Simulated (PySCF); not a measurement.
Magnetic shielding above rings: a mixed set.

NICS = −σ at a ghost point: NICS(0) at the centroid of the ring atoms, NICS(1) 1 Å to either side along the normal of their mean plane, zz for the tensor component along that normal. Level: GIAO PBE0/pcSseg-1 (PySCF, non-relativistic, gas phase) on the GFN2-xTB geometries, one conformer each. Atom numbers follow the mapped SMILES.

Question: Order these rings by mean NICS(1)zz, lowest (most negative) first (ppm).
A. ring P2–C7–C8–C9 in `[O:1]=[P:2]1([C:3]([F:4])([F:5])[F:6])[CH2:7][CH2:8][CH2:9]1`
B. ring C1–C2–N3–C4–N8–N9 in `[cH:1]1[cH:2][n:3][c:4]([CH:5]2[CH2:6][CH2:7]2)[n:8][n:9]1`
C. ring C3–N4–C5–N6–N7 in `[CH2:1]=[N:2][c:3]1[n:4][cH:5][n:6][nH:7]1`
D. ring C2–C3–P4 in `[CH3:1][C@@H:2]1[CH2:3][P@:4]1([CH3:5])=[O:6]`
E. ring C2–C3–C4–C5–O6 in `[O-:1][c:2]1[cH:3][cH:4][cH:5][o:6]1` (charge -1)
F. ring C2–C7–S8–Si9–S10 in `[CH3:1][C@:2]1([C:3]([F:4])([F:5])[F:6])[CH2:7][S:8][SiH2:9][S:10]1`
G. ring P2–C4–C5–C6 in `[CH3:1][P:2]1(=[O:3])[CH2:4][CH2:5][CH2:6]1`

Answer: C (-29.9), B (-24.5), E (-16.5), D (-10.9), F (-4.1), A (-1.6), G (0.0).

```json
{"SMILES": "C=Nc1ncn[nH]1", "ring": "5-membered ring with 3 N; formal bonds all aromatic", "NICS(0)": "-11.9", "NICS(1)": "-11.1", "NICS(1)zz": "-29.9", "HOMA": "0.97", "rms pucker (Å)": "0.00", "ring atoms with four or more neighbours": "0"}
{"SMILES": "c1cnc(C2CC2)nn1", "ring": "6-membered ring with 3 N; formal bonds all aromatic", "NICS(0)": "-2.9", "NICS(1)": "-10.3", "NICS(1)zz": "-24.5", "HOMA": "0.99", "rms pucker (Å)": "0.00", "ring atoms with four or more neighbours": "0"}
{"SMILES": "[O-]c1ccco1", "ring": "5-membered ring with O; formal bonds all aromatic", "NICS(0)": "-9.9", "NICS(1)": "-6.8", "NICS(1)zz": "-16.5", "HOMA": "-0.03", "rms pucker (Å)": "0.00", "ring atoms with four or more neighbours": "0"}
{"SMILES": "C[C@@H]1C[P@]1(C)=O", "ring": "3-membered ring with P; formal bonds all single", "NICS(0)": "-23.4", "NICS(1)": "-6.1", "NICS(1)zz": "-10.9", "HOMA": "–", "rms pucker (Å)": "0.00", "ring atoms with four or more neighbours": "3"}
{"SMILES": "C[C@]1(C(F)(F)F)CS[SiH2]S1", "ring": "5-membered ring with 2 S and Si; formal bonds all single", "NICS(0)": "-9.9", "NICS(1)": "-5.1", "NICS(1)zz": "-4.1", "HOMA": "–", "rms pucker (Å)": "0.23", "ring atoms with four or more neighbours": "3"}
{"SMILES": "O=P1(C(F)(F)F)CCC1", "ring": "4-membered ring with P; formal bonds all single", "NICS(0)": "-3.5", "NICS(1)": "-2.3", "NICS(1)zz": "-1.6", "HOMA": "–", "rms pucker (Å)": "0.10", "ring atoms with four or more neighbours": "4"}
{"SMILES": "CP1(=O)CCC1", "ring": "4-membered ring with P; formal bonds all single", "NICS(0)": "-3.5", "NICS(1)": "-2.5", "NICS(1)zz": "0.0", "HOMA": "–", "rms pucker (Å)": "0.11", "ring atoms with four or more neighbours": "4"}
```

NICS(0) gives another order. The isotropic NICS(1) gives another order. HOMA uses Krygowski's 1993 parameters; it is left out where a ring has a four-coordinate atom, a triple bond, no multiple bond or a kind of bond without parameters. NICS(1) and NICS(1)zz are means over the two faces.

Cost: 7 timed runs behind this (PBE0/pcSseg-1 NMR shielding; inputs of 9 to 17 atoms) took 8.1 s to 1.7 min of wall time each (median 30 s), on one thread of various Arm Neoverse processors (where recorded). Some machines were shared with other jobs, which can slow a run.
